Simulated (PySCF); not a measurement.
An unknown gives this computed stick spectrum. Method: TDDFT B3LYP/def2-SVPD, vertical, gas phase, core orbitals frozen in the response in PySCF 2.14.0, density-fitted response routines. Geometries: PBE0-D3(BJ)/def2-SVP, one conformer each. Relativistic effects are left out although some hold elements past zinc.

| state | E (eV) | λ (nm) | f |
| --- | --- | --- | --- |
| S1 | 6.25 | 198.4 | 0.0042 |
| S2 | 6.55 | 189.3 | 0.016 |
| S3 | 6.87 | 180.4 | 0.019 |
| S4 | 7.08 | 175.1 | 0.026 |
| S5 | 7.10 | 174.5 | 0.023 |
| S6 | 7.19 | 172.4 | 0.011 |
| S7 | 7.23 | 171.4 | 0.021 |
| S8 | 7.46 | 166.2 | 0.0060 |
| S9 | 7.56 | 164.0 | 0.0075 |
| S10 | 7.62 | 162.7 | 0.034 |

Triplets computed (Tamm–Dancoff): 5.95, 6.42, 6.54, 6.94 eV.

Orbital energies (eV): HOMO-3 -8.35, HOMO-2 -7.90, HOMO-1 -7.76, HOMO -7.27, LUMO -0.03, LUMO+1 0.10, LUMO+2 0.69.

**Question.** Which structure fits? All have the formula C7H14GeO.
A. `C(C)[C@@H]1C=C[C@@H]([GeH2]1)OC`
B. `C#[C][GeH2][O]C[C@@H](C)CC`
C. `[GeH3][O][C@H]1CCCC12CC2`
D. `C(/C=C/CC)C([O][GeH3])=C`
E. `C[C@H]1C[C@@]2(C[C@@H]2[O][GeH3])C1`

**Answer.** C. Its S1, at 6.25 eV, is the highest among the candidates; the nearest of the others has S1 at 5.83 eV. S1 is HOMO→LUMO (86%). Löwdin shares by element: HOMO oxygen 42%, carbon 30% or more (atoms not listed hold the other 28%); LUMO germanium 38%, hydrogen 25% or more, oxygen 12% (atoms not listed hold the other 25%). At the same level the other candidates give, for their lowest levels:
- `C#[C][GeH2][O]C[C@@H](C)CC`: 5.83 eV (f 0.002); 5.85 eV (f 0.001); 6.18 eV (f 0.007); 6.37 eV (f 0.001); 6.56 eV (f 0.004); T1 4.96 eV; HOMO -7.58, LUMO -0.74 eV
- `CC[C@@H]1C=C[C@H](OC)[GeH2]1`: 5.56 eV (f 0.012); 6.01 eV (f 0.008); 6.15 eV (f 0.037); 6.45 eV (f 0.001); 6.62 eV (f 0.058); T1 4.34 eV; HOMO -6.58, LUMO -0.07 eV
- `C[C@H]1C[C@@]2(C[C@@H]2[O][GeH3])C1`: 5.62 eV (f 0.009); 5.93 eV (f 0.009); 6.33 eV (f 0.022); 6.58 eV (f 0.021); 6.68 eV (f 0.043); T1 5.39 eV; HOMO -6.71, LUMO -0.15 eV
- `C=C(C/C=C/CC)[O][GeH3]`: 4.81 eV (f 0.003); 5.34 eV (f 0.049); 5.46 eV (f 0.005); 5.93 eV (f 0.042); 6.22 eV (f 0.068); T1 4.09 eV; HOMO -6.12, LUMO -0.46 eV

Time and hardware: 5 timed runs behind this (TDDFT B3LYP/def2-SVPD; inputs of 23 atoms) took 5.4 to 12 min of wall time each (median 9.3 min), on one thread of various Arm Neoverse processors. The hosts were shared with other jobs.
